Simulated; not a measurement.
Values are calculated unless marked as measured or tabulated.
Species: Og. Configuration: [Rn] 5f14 6d8 7s2 7p6 6f2 (a chosen configuration; the ground configuration is not known). Code: a radial shooting solver on a logarithmic mesh with Libxc functionals. Model: scalar-relativistic Kohn-Sham, AM05, spin-polarised, spherical densities, finite nucleus; open shells are filled with parallel spins first (spin-orbit coupling, left out, can overturn this in heavy ions); Fermi nuclear charge, rms radius 6.14 fm (estimated from 0.836 A^(1/3) + 0.57 fm).

Local quantities along the radius. ELF = 1/(1 + alpha^2) is the electron localisation function; alpha = (tau - tau_W)/tau_unif compares the Pauli kinetic energy density with that of the uniform gas (summed over spins). tau is taken from the large components.

```
   r/bohr * ELF (the largest magnitude, 1, reaches the edge; | marks zero)
 0.001045 |                                                      *
 0.001246 |                                                      *
 0.001497 |                                                      *
 0.001785 |                                                      *
 0.002129 |                                                      *
 0.002559 |                                                      *
 0.003051 |                                                      *
 0.003638 |                                                     *
 0.004373 |                                                    *
 0.005215 |                                                  *
 0.006219 |                                              *
 0.007475 |                                     *
 0.008913 |                          *
  0.01071 |                   *
  0.01278 |                 *
  0.01523 |                      *
  0.01831 |                              *
  0.02184 |                                      *
  0.02604 |                                         *
   0.0313 |                                       *
  0.03732 |                               *
   0.0445 |                     *
  0.05349 |                  *
  0.06379 |                         *
  0.07667 |                                   *
  0.09143 |                                     *
    0.109 |                             *
    0.131 |                   *
   0.1563 |                      *
   0.1863 |                                 *
    0.224 |                                     *
   0.2671 |                             *
    0.321 |                *
   0.3828 |                      *
   0.4565 |                                 *
   0.5487 |                                 *
   0.6543 |                          *
   0.7802 |                        *
   0.9378 |                           *
    1.118 |                           *
    1.333 |                       *
    1.603 |                      *
    1.911 |                           *
    2.297 |                                 *
     2.74 |                                *
    3.267 |                    *
    3.927 |    *
    4.682 |*
    5.583 |*
    6.711 |*
    8.003 |*
    9.543 |*
    11.47 |*
    13.68 |*
    16.44 |*
    19.61 *
    23.38 *
     28.1 *
    33.51 *
```

On this mesh the ELF has minima near r = 0.013, 0.053, 0.13, 0.32, 0.78, 1.6 bohr, which separate the shells, and maxima near 0.026 (0.76), 0.091 (0.69), 0.22 (0.69), 0.46 (0.63), 1.1 (0.51), 2.3 (0.62).

Run time: the run behind this took 0.83 s of wall time on one thread (processor not recorded).
